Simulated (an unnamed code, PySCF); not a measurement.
Breaking the Cd1–H2 bond in CdH2O (SMILES [OH][CdH]) (multiplicity 1 held, fragments rigid). Energies count from the point at 1.644 Å.
Geometry at that point (charge 0, multiplicity 1):
```xyz
4

Cd    -0.267    -0.099    -0.031
H     -1.788    -0.699    -0.207
O      1.612     0.501     0.177
H      1.727     1.453     0.255
```

Restricted levels (R-, RO-) in cc, def2 and unpolarised 6-31G sets keep to the state of the molecule at rest. Unrestricted levels (U-) break spin symmetry where that is lower. Levels need not reach the same state.

Frozen-core correlation. Rows in 3-21G, LANL2DZ carry no dispersion term and start afresh at each structure; the Pople sets are all-electron and without relativity. LANL2DZ brings its own core potentials from Na on.

Codes used: unnamed code (Gaussian basis) for Hartree–Fock, density functionals and correlated methods; PySCF for 3-21G rows, LANL2DZ rows.  In def2 rows elements past Kr take small-core potentials, without spin–orbit coupling.

| level | energy at R = 5.261 Å (kJ/mol) |
|---|---|
| R-HF/3-21G | 568.3 |
| U-HF/LANL2DZ | 212.5 |
| R-r2SCAN/def2-TZVPP | 450.0 |
| R-B3LYP/def2-TZVPP | 451.7 |
| U-B3LYP/def2-TZVPP | 311.1 |
| R-MP2/def2-TZVPP | 464.6 |
| R-SCS-MP2/def2-TZVPP | (withheld) |
| R-CCSD/def2-TZVPP | 364.1 |
| U-CCSD/def2-TZVPP | 306.9 |

At this distance R-CCSD ends too high (364.1 kJ/mol against 306.9 for U-CCSD): this is a failure of the method on a closed-shell reference, which the other restricted levels share, and not the bond's true energy.

Some entries are withheld; supply them.


- R-SCS-MP2/def2-TZVPP, energy at R = 5.261 Å (kJ/mol): 427.9

Doubts at one or more of the structures used: a restricted determinant that unrestricted orbitals would lower (R-HF/3-21G, R-r2SCAN/def2-TZVPP, R-B3LYP/def2-TZVPP, R-MP2/def2-TZVPP, R-SCS-MP2/def2-TZVPP, R-CCSD/def2-TZVPP); a spin-contaminated determinant (U-HF/LANL2DZ, U-B3LYP/def2-TZVPP, U-CCSD/def2-TZVPP); other coupled-cluster roots lie near (R-CCSD/def2-TZVPP); T1 above 0.05 (R-CCSD/def2-TZVPP).

The unnamed code is a program for electronic structure.
